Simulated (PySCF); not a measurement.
CHN, triplet, geometry from GFN2-xTB (a higher spin typed on purpose: for a closed-shell molecule this is an excited state).

Input for PySCF:
```python
from pyscf import gto, scf, dft

mol = gto.Mole()
mol.atom = '''
    C     0.668656    0.149336   -0.275165
    N    -0.398264   -0.092347    0.284521
    H    -1.224084   -0.249586   -0.340656
'''
mol.basis = 'cc-pvtz'
mol.charge = 0
mol.spin = 2
mol.verbose = 4
mol.build()

mf = dft.UKS(mol)
mf.xc = 'bhandhlyp'
mf.grids.atom_grid = (99, 590)
mf.grids.prune = None
mf.kernel()
```

Problem. Estimate the Mulliken (on the basis functions themselves) charges in atom order that BHANDHLYP/cc-pVTZ in PySCF returns for this input.

Solution. C1 -0.02, N2 -0.16, H3 0.18

Problem. What is the computed number of basis functions (BHANDHLYP/cc-pVTZ)?

Solution. 74

Problem. Give the total energy at the level BHANDHLYP/cc-pVTZ.

Solution. -93.2114 Eh

Problem. Predict the <S^2> from BHANDHLYP/cc-pVTZ.

Solution. 2.024

Problem. Predict the dipole moment from BHANDHLYP/cc-pVTZ.

Solution. 1.10 D

Problem. Give the nuclear repulsion energy at the level BHANDHLYP/cc-pVTZ.

Solution. 23.2632 Eh

These values belong to the state on which the SCF converged, which isn't shown to be the lowest.
